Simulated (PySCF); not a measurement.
**Substituent chemical shifts**

Parent skeleton `[SiH3:1][CH2:2][O:3][SiH2:4][SH:5]`; one hydrogen on atom 2 is replaced by X. Hydrogens on one atom are averaged.

A single conformation, gas phase, equivalent nuclei averaged, non-relativistic Hamiltonian. Shieldings: GIAO PBE0/pcSseg-1; geometry from GFN2-xTB; PySCF.

δ = σ(ref) − σ, references computed at the same level: ²⁹Si (σref 349.16), ¹³C (σref 186.93), ¹H (σref 31.72) against TMS; ¹⁷O (σref 336.08) vs H2O; ³³S (σref 503.73) vs CS2.

Parent (X = H): Si1 -76.8, C2 54.0, O3 -3.5, Si4 -12.2, S5 -257.5, H(Si1) 3.91, H(C2) 3.99, H(Si4) 5.48, H(S5) 0.28 ppm. Effects are Δδ = δ(X) − δ(H), positive for deshielding.

Problem. Give Δδ (ppm) for X = COCH3, OC2H5, iPr, cPr, SSiH3, OSiH3, 2-furyl.

Solution. 
```tsv
X	SMILES	Si1	C2	O3	Si4	S5	H(Si1)	H(C2)	H(Si4)	H(S5)
COCH3	CC(=O)[C@H]([SiH3])O[SiH2]S	+12.7	+24.5	+56.4	-20.4	+95.9	+0.32	+0.94	-0.06	+1.06
OC2H5	CCO[C@@H]([SiH3])O[SiH2]S	+3.1	+49.6	+89.4	-4.7	-3.6	-0.08	+1.15	+0.09	+0.01
iPr	CC(C)[C@@H]([SiH3])O[SiH2]S	-2.2	+20.7	+47.3	-4.7	+15.8	-0.09	+0.04	+0.00	+0.07
cPr	[SiH3][C@@H](O[SiH2]S)C1CC1	+10.0	+21.4	+54.2	-1.0	+14.2	+0.01	-1.08	+0.14	+0.06
SSiH3	[SiH3]S[C@@H]([SiH3])O[SiH2]S	+10.0	+16.2	+48.9	-10.3	+4.7	+0.22	+1.03	+0.08	-0.87
OSiH3	[SiH3]O[C@@H]([SiH3])O[SiH2]S	+2.5	+43.1	+82.3	-10.2	-6.1	-0.05	+1.51	+0.04	+0.09
2-furyl	[SiH3][C@H](O[SiH2]S)c1ccco1	+18.4	+12.2	+37.7	-0.3	-1.2	+0.06	+0.97	-0.08	+0.10
```

Problem. Which position responds most, and to which substituents?

Solution. S5: from -6.1 ppm with OSiH3 to +95.9 ppm with COCH3.

Unscaled 17O shifts of doubly bonded oxygen tend to come out too high, by tens of ppm or more. Experimental scales use liquid or dissolved standards, which lie at an offset from isolated H2O (liquid H2O: subtract about 36 ppm).

Timing: 8 timed runs behind this (PBE0/pcSseg-1 NMR shielding; inputs of 13 to 22 atoms) needed 29 s to 2.2 min of wall time each (median 86 s), on one thread of Arm Neoverse N1. The hosts were shared with other jobs, which can slow a run.
